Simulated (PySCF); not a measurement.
C₈H₁₁NP (charge +1).
Numbering: `[CH2:1]=[C:2]([CH3:3])[PH2+:4][c:5]1[cH:6][cH:7][cH:8][n:9][cH:10]1`

NICS is the negative of the GIAO shielding at a point without a nucleus: at the ring centre (0) and 1 Å above and below it (1); zz is the component along the ring normal. Level: GIAO PBE0/pcSseg-1 (PySCF, non-relativistic, gas phase) on the GFN2-xTB geometry, one conformer.

Ring bond lengths (Å), with Mayer bond orders in brackets: C5–C6 1.398 (1.33), C6–C7 1.383 (1.48), C7–C8 1.392 (1.37), C8–N9 1.321 (1.45), N9–C10 1.310 (1.52), C10–C5 1.401 (1.32).

Problem. Give the NICS values of each ring in ppm.

Solution. 
| ring | type | NICS(0) | NICS(1), two faces | NICS(1)zz, two faces | rms pucker (Å) | centre to ring atoms, mean (Å) |
| --- | --- | --- | --- | --- | --- | --- |
| C5–C6–C7–C8–N9–C10 | 6-membered ring with N; formal bonds all aromatic | -6.8 | -10.9 / -10.9 | -27.2 / -27.6 | 0.00 | 1.37 |

Problem. What can be read from them?

Solution. 
- C5–C6–C7–C8–N9–C10: mean NICS(1)zz -27.4 ppm, shielded. The ring is flat and has no four-coordinate atom; by the NICS criterion it is aromatic.

Problem. What does the geometric index give? HOMA = 1 − mean of α(R − Ropt)² over the ring bonds, with Krygowski's 1993 parameters (CC: Ropt 1.388 Å, α 257.7 Å⁻²; CN: Ropt 1.334 Å, α 93.52 Å⁻²).

Solution. 
- C5–C6–C7–C8–N9–C10: HOMA 0.98; the largest term is that of N9–C10, α(R − Ropt)² = 0.05. The geometric and the magnetic index point the same way.

Problem. What is the mean of the two in-plane components of NICS at the second NICS(1) probe listed for ring C5–C6–C7–C8–N9–C10, 1 Å off the ring?

Solution. The isotropic value is a third of the trace: (3 × -10.9 − (-27.6))/2 = -2.6 ppm.

Problem. What are the shieldings of the ring atoms and their hydrogens in the same run (means over atoms taken as equivalent)?

Solution. 
```tsv
atoms	environment	σ isotropic (ppm)
C5	substituted aromatic carbon	76.7
C6	aromatic CH carbon	40.3
C7	aromatic CH carbon	54.7
C8	aromatic CH next to a ring nitrogen	19.8
N9	pyridine-type nitrogen	-105.7
C10	aromatic CH next to a ring nitrogen	28.2
H on C6	aromatic hydrogen	23.41
H on C7	aromatic hydrogen	23.55
H on C8	aromatic hydrogen	21.89
H on C10	aromatic hydrogen	22.40
```

The values belong to the conformer `[CH2:1]=[C:2]([CH3:3])[PH2+:4][c:5]1[cH:6][cH:7][cH:8][n:9][cH:10]1`: C1–C2–P4–C5 -118°, C2–P4–C5–C6 71°.

Time and hardware: the PBE0/pcSseg-1 NMR shielding run behind this (21 atoms in its input) needed 2.2 min of wall time on one thread (processor not recorded).
